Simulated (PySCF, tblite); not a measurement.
Isomers of C4H13NO3Si2, one GFN2-xTB conformer each. Single-point energies are computed at PBE0/pcSseg-1 (PySCF, gas phase, no added dispersion term), electronic only.

| SMILES | GFN2-xTB relative energy (kcal/mol) |
| --- | --- |
| CO[C@@H](C(C)=O)[Si@H](N)O[SiH3] | 46.4 |
| CN(C)C(=O)CO[SiH2]O[SiH3] | 0.0 |

Conformers: `[CH3:1][O:2][C@@H:3]([C:4]([CH3:5])=[O:6])[Si@H:7]([NH2:8])[O:9][SiH3:10]` with C1–O2–C3–C4 164°, O2–C3–C4–C5 14°, O2–C3–Si7–N8 175°, C3–Si7–N8–H 38° and 180°, C3–Si7–O9–Si10 137°; `[CH3:1][N:2]([CH3:3])[C:4](=[O:5])[CH2:6][O:7][SiH2:8][O:9][SiH3:10]` with C1–N2–C4–O5 -1°, N2–C4–C6–O7 -179°, C4–C6–O7–Si8 0°, C6–O7–Si8–O9 179°, O7–Si8–O9–Si10 19°.

Problem. What does PBE0/pcSseg-1 give for the same structures?

Solution. 
```
                          SMILES  PBE0/pcSseg-1 E (Eh)  PBE0/pcSseg-1 (kcal/mol)  GFN2-xTB (kcal/mol)  point group
       CN(C)C(=O)CO[SiH2]O[SiH3]           -1018.96383                       0.0                  0.0            –
CO[C@@H](C(C)=O)[Si@H](N)O[SiH3]           -1018.93973                      15.1                 46.4           C1
```

Both levels put the same isomer lowest. As drawn, the lower has a C(=O)–N unit, which the higher lacks; the higher has an N–H bond and an Si–C bond, which the lower lacks.

Problem. Which frontier levels, dipoles and rotational constants go with these structures?

Solution. 
```json
{"SMILES": "CN(C)C(=O)CO[SiH2]O[SiH3]", "HOMO (eV, PBE0/pcSseg-1)": "-7.44", "LUMO (eV)": "0.22", "dipole (D)": "7.33", "A, B, C (MHz)": "3305, 382.1, 347.8"}
{"SMILES": "CO[C@@H](C(C)=O)[Si@H](N)O[SiH3]", "HOMO (eV, PBE0/pcSseg-1)": "-6.83", "LUMO (eV)": "-0.52", "dipole (D)": "2.07", "A, B, C (MHz)": "1527, 612.9, 474.5"}
```

Problem. What happens when harmonic zero-point energies from GFN2-xTB frequencies are added?

Solution. 
| SMILES | ZPE (kcal/mol) | electronic (kcal/mol) | with ZPE (kcal/mol) |
| --- | --- | --- | --- |
| CN(C)C(=O)CO[SiH2]O[SiH3] | 105.0 | 0.0 | 0.0 |
| CO[C@@H](C(C)=O)[Si@H](N)O[SiH3] | 104.7 | 15.1 | 14.8 |

The zero-point energies span 0.3 kcal/mol. The order is unchanged.

Wall-clock times with 23 atoms in the input: PBE0/pcSseg-1 NMR shielding in PySCF (2 runs), 2.3 to 2.5 min each. They ran on one thread of Arm Neoverse N1. Each time covers all that its run computed. The hosts were shared with other jobs, which can slow a run.
